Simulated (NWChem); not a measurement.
System: C$_{2}$H$_{5}$N$_{3}$Si; SMILES N#C/C=N/[SiH2]N

NWChem input:

```
start job
memory heap 200 mb stack 900 mb global 1100 mb
geometry units angstroms noautosym nocenter noautoz
  N     -0.250456     3.607560    -0.136229
  C      0.045815     2.486264    -0.213380
  C      0.444064     1.094221    -0.345072
  N     -0.048786     0.193591     0.401308
  Si     0.402178    -1.519433     0.266836
  N     -0.933465    -2.567034    -0.009018
  H      1.191248     0.923686    -1.137504
  H      1.349451    -1.691969    -0.871988
  H      1.016273    -1.848618     1.572879
  H     -1.328761    -2.650646    -0.937832
  H     -1.648668    -2.678147     0.700117
end
basis spherical
  * library 6-31g*
end
dft
  xc b3lyp
  iterations 150
end
cosmo
  do_cosmo_smd true
  solvent toluene
end
task dft energy
```

NWChem printed, in part:

```
             Northwest Computational Chemistry Package (NWChem) 7.3.0
             --------------------------------------------------------

                             Geometry "geometry" -> ""
                             -------------------------

 Output coordinates in angstroms (scale by  1.889725989 to convert to a.u.)

  No.       Tag          Charge          X              Y              Z
 ---- ---------------- ---------- -------------- -------------- --------------
    1 N                    7.0000    -0.25045600     3.60756000    -0.13622900
    2 C                    6.0000     0.04581500     2.48626400    -0.21338000
    3 C                    6.0000     0.44406400     1.09422100    -0.34507200
    4 N                    7.0000    -0.04878600     0.19359100     0.40130800
    5 Si                  14.0000     0.40217800    -1.51943300     0.26683600
    6 N                    7.0000    -0.93346500    -2.56703400    -0.00901800
    7 H                    1.0000     1.19124800     0.92368600    -1.13750400
    8 H                    1.0000     1.34945100    -1.69196900    -0.87198800
    9 H                    1.0000     1.01627300    -1.84861800     1.57287900
   10 H                    1.0000    -1.32876100    -2.65064600    -0.93783200
   11 H                    1.0000    -1.64866800    -2.67814700     0.70011700

 Effective nuclear repulsion energy (a.u.)     247.1880073257

                                 NWChem DFT Module
                                 -----------------

 Summary of "ao basis" -> "ao basis" (spherical)
 ------------------------------------------------------------------------------
       Tag                 Description            Shells   Functions and Types
 ---------------- ------------------------------  ------  ---------------------
 N                           6-31g*                  6       14   3s2p1d
 C                           6-31g*                  6       14   3s2p1d
 Si                          6-31g*                  8       18   4s3p1d
 H                           6-31g*                  2        2   2s

 in cosmo_initialize ...
 calling solv_data for solv:toluene

 solvent parameters
 solvname_short: toluene
 solvname_long:  toluene
 dielec:        2.3741
 dielecinf:     2.2383
 nonaqueous SMD model solvent descriptors
 dielec:        2.3741
 sola:          0.0000
 solb:          0.1400
 solc:          0.8570
 solg:         40.2000
 solh:          0.0000
 soln:          1.4961

          ---------------
          -cosmo- solvent
          ---------------
 Cosmo: York-Karplus, doi: 10.1021/jp992097l
 dielectric constant -eps-     =   2.37
 screen = (eps-1)/(eps    )    =   0.57879
 surface charge correction     = lagrangian

   van der Waals surface
 --------------------------

[...]

                                COSMO-SMD solvation results
                                ---------------------------

             internal energy in gas <Psi(g)|H|Psi(g)> =      -532.955409084510
         internal energy in solvent <Psi(s)|H|Psi(s)> =      -532.954576696389
                               delta internal energy  =         0.000832388121 (    0.52 kcal/mol)
   total free energy in solvent <Psi(s)|H+V/2|Psi(s)> =      -532.964006100944
 polarization energy contribution <Psi(s)|V/2|Psi(s)> =        -0.009429404555 (   -5.92 kcal/mol)
    total free energy in solvent including G(SMD-CDS) =      -532.961609250254
                       G(SMD-CDS) energy contribution =         0.002396850690 (    1.50 kcal/mol)
     1 M fixed-concentration free energy of solvation =        -0.006200165743 (   -3.89 kcal/mol)

                       DFT Final Molecular Orbital Analysis
                       ------------------------------------

 Vector   24  Occ=2.000000D+00  E=-3.246599D-01
              MO Center=  1.4D-01,  1.0D+00,  1.9D-01, r^2= 5.4D+00
   Bfn.  Coefficient  Atom+Function         Bfn.  Coefficient  Atom+Function
  ----- ------------  ---------------      ----- ------------  ---------------
     3      0.252940   1 N  px               45     -0.235649   4 N  px
    47     -0.214880   4 N  pz                5      0.203132   1 N  pz
    94      0.202841   9 H  s                31     -0.166988   3 C  px
    17      0.162353   2 C  px               49     -0.161025   4 N  px
     7      0.155727   1 N  px               51     -0.150365   4 N  pz

 Vector   25  Occ=2.000000D+00  E=-2.809769D-01
              MO Center= -2.5D-01, -8.6D-01,  1.4D-01, r^2= 3.8D+00
   Bfn.  Coefficient  Atom+Function         Bfn.  Coefficient  Atom+Function
  ----- ------------  ---------------      ----- ------------  ---------------
    78      0.319022   6 N  py               45      0.290514   4 N  px
    82      0.274740   6 N  py               47     -0.250672   4 N  pz
    48     -0.240096   4 N  s                49      0.203849   4 N  px
    51     -0.191662   4 N  pz               90     -0.182364   7 H  s
    64      0.147820   5 Si py               77     -0.140919   6 N  px

 Vector   26  Occ=2.000000D+00  E=-2.670913D-01
              MO Center= -4.0D-01, -1.3D+00,  8.8D-02, r^2= 3.9D+00
   Bfn.  Coefficient  Atom+Function         Bfn.  Coefficient  Atom+Function
  ----- ------------  ---------------      ----- ------------  ---------------
    78      0.384224   6 N  py               82      0.326085   6 N  py
    46      0.228904   4 N  py               47      0.209938   4 N  pz
    77     -0.193295   6 N  px               45     -0.188889   4 N  px
    20     -0.164761   2 C  s                81     -0.165582   6 N  px
    50      0.148400   4 N  py               51      0.144040   4 N  pz

 Vector   27  Occ=0.000000D+00  E=-8.202920D-02
              MO Center=  1.2D-01,  1.2D+00, -1.8D-02, r^2= 3.5D+00
   Bfn.  Coefficient  Atom+Function         Bfn.  Coefficient  Atom+Function
  ----- ------------  ---------------      ----- ------------  ---------------
    49      0.301256   4 N  px               35     -0.294919   3 C  px
    31     -0.273157   3 C  px               45      0.271847   4 N  px
    51      0.268798   4 N  pz               37     -0.262331   3 C  pz
    47      0.252793   4 N  pz               33     -0.243617   3 C  pz
     3      0.218208   1 N  px                7      0.212730   1 N  px

 Vector   28  Occ=0.000000D+00  E= 1.370622D-02
              MO Center=  1.1D-01,  2.1D+00, -1.8D-01, r^2= 4.5D+00
   Bfn.  Coefficient  Atom+Function         Bfn.  Coefficient  Atom+Function
  ----- ------------  ---------------      ----- ------------  ---------------
    48      0.602685   4 N  s                90     -0.385429   7 H  s
    68     -0.381375   5 Si py                9      0.358803   1 N  pz
    23     -0.331691   2 C  pz               19     -0.317640   2 C  pz
     5      0.315593   1 N  pz                7     -0.278434   1 N  px
    21      0.254766   2 C  px                3     -0.247621   1 N  px

 Vector   29  Occ=0.000000D+00  E= 4.054672D-02
              MO Center= -6.8D-02, -1.6D+00,  2.0D-01, r^2= 5.7D+00
   Bfn.  Coefficient  Atom+Function         Bfn.  Coefficient  Atom+Function
  ----- ------------  ---------------      ----- ------------  ---------------
    80      1.176988   6 N  s                67      0.944697   5 Si px
    68      0.498773   5 Si py               96     -0.378891  10 H  s
    98     -0.313289  11 H  s                92     -0.275774   8 H  s
    36      0.245455   3 C  py               22      0.230267   2 C  py
    63      0.228607   5 Si px               66     -0.206915   5 Si s

     Multipole analysis of the density
     ---------------------------------

     L   x y z        total         alpha         beta         nuclear
     -   - - -        -----         -----         ----         -------
     0   0 0 0     -0.000000    -26.000000    -26.000000     52.000000

     1   1 0 0      0.093371     -0.444983     -0.444983      0.983338
     1   0 1 0     -1.553168     -1.630714     -1.630714      1.708261
     1   0 0 1     -0.642890     -1.741660     -1.741660      2.840430

     2   2 0 0    -28.663629    -47.849967    -47.849967     67.036305
     2   1 1 0      5.601848    -15.594299    -15.594299     36.790447
     2   1 0 1     -0.170232      0.193988      0.193988     -0.558208
     2   0 2 0    -43.487173   -442.089269   -442.089269    840.691365
     2   0 1 1     -0.419854     27.878655     27.878655    -56.177163
     2   0 0 2    -30.134717    -31.387459    -31.387459     32.640201
```

Level: B3LYP/6-31G* (spherical d), SMD on the gas-phase geometry. Coordinates come from a B3LYP/6-31G* (spherical d) optimisation. Solvent: toluene.
